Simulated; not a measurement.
(CuMe)2 ring (C₂H₆Cu₂). Charge 0, multiplicity 3. Geometry PBE0-D4/def2-SVP, that of the neutral singlet; atoms count from 1.

Cartesian coordinates in Å:
```
Cu -0.7061 0.7601 0.1767
C -1.1367 -1.3698 -0.6047
Cu 0.7626 -0.8695 -0.2063
C 1.1293 1.3874 0.6097
H -1.4597 -2.2237 0.0133
H -1.2596 -1.6469 -1.6647
H -1.9633 -0.6109 -0.4423
H 1.4313 2.2479 -0.0105
H 1.2304 1.6763 1.6693
H 1.9719 0.6492 0.4594
```

At PBE0-D4/def2-TZVP a singlet of charge 0 lies 2.17 eV below the triplet at the same geometry.

Problem. Estimate the Mulliken populations from the PBE0/def2-TZVP orbitals of the program.

Solution. 
| atom | charge (e) | spin (α − β) | d electrons |
| --- | --- | --- | --- |
| Cu1 | 0.13 | 0.18 | 9.79 |
| C2 | -0.38 | 0.23 | – |
| Cu3 | -0.28 | 1.39 | 9.53 |
| C4 | -0.41 | 0.20 | – |
| H5 | 0.16 | -0.01 | – |
| H6 | 0.16 | -0.01 | – |
| H7 | 0.14 | 0.02 | – |
| H8 | 0.14 | 0.00 | – |
| H9 | 0.14 | 0.00 | – |
| H10 | 0.20 | -0.01 | – |
Mulliken values depend strongly on the basis.

Problem. Where does the spin sit?

Solution. Summed by element: Cu 1.57, C 0.43, H 0.00, of 2 unpaired in all. Largest on single atoms: Cu3 1.39, C2 0.23, C4 0.20.

Problem. And the Mayer bond orders between heavy atoms (over 0.3)?

Solution. Cu1–Cu3 0.60 (2.23 Å); Cu1–C4 0.72 (1.99 Å); C2–Cu3 0.42 (2.00 Å).
